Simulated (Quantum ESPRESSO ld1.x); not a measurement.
Species: Np IV. Configuration: [Rn] 5f2 6d2 (not the ground configuration).

Calculated with ld1.x of Quantum ESPRESSO 7.5: scalar-relativistic Kohn-Sham, PBE, spin-unpolarised, spherical densities, point nucleus.

Energy parts (eV):
| part | energy |
|---|---|
| total | -782747.7 |
| kinetic | 926272.6 |
| electron-nucleus | -1983608.4 |
| Hartree | 287648.2 |
| exchange-correlation | -13060.0 |

Orbitals (lengths in bohr, moments of r in powers of bohr; r(max) is where P^2 peaks):
| orbital | occ. | eigenvalue (eV) | <r^4> | r(max) | <1/r> |
|---|---|---|---|---|---|
| 1s | 2 | -119263.664 | 1.841e-07 | 0.007952 | 125.5 |
| 2s | 2 | -22419.949 | 0.00002509 | 0.04745 | 29.57 |
| 2p | 6 | -18545.649 | 0.00002317 | 0.04071 | 24.49 |
| 3s | 2 | -5707.784 | 0.0008850 | 0.1344 | 10.88 |
| 3p | 6 | -4635.894 | 0.001067 | 0.1376 | 9.458 |
| 3d | 10 | -3725.411 | 0.0008249 | 0.1125 | 8.764 |
| 4s | 2 | -1490.586 | 0.01779 | 0.2992 | 4.750 |
| 4p | 6 | -1140.800 | 0.02489 | 0.3205 | 4.163 |
| 4d | 10 | -795.373 | 0.03119 | 0.3234 | 3.761 |
| 4f | 14 | -431.281 | 0.03531 | 0.2804 | 3.419 |
| 5s | 2 | -360.072 | 0.3147 | 0.6201 | 2.151 |
| 5p | 6 | -251.134 | 0.5175 | 0.6894 | 1.855 |
| 5d | 10 | -137.792 | 1.028 | 0.7765 | 1.549 |
| 6s | 2 | -79.553 | 6.733 | 1.300 | 0.9446 |
| 6p | 6 | -51.731 | 14.61 | 1.535 | 0.7672 |
| 5f | 2 | -34.671 | 6.429 | 0.9884 | 1.047 |
| 6d | 2 | -25.415 | 59.64 | 2.042 | 0.5398 |

The highest occupied level is 6d at -25.415 eV. The density falls to 0.001 e/bohr^3 at r = 3.90 bohr. Summed over all electrons, <r^2> = 57.39 bohr^2, which gives a Langevin (diamagnetic) susceptibility term of -45.5 x 10^-6 cm^3/mol.

Time and hardware: the calculation behind this took 1.1 s (wall time) on one thread of Intel Xeon at 2.6 GHz. The host was shared with other jobs.
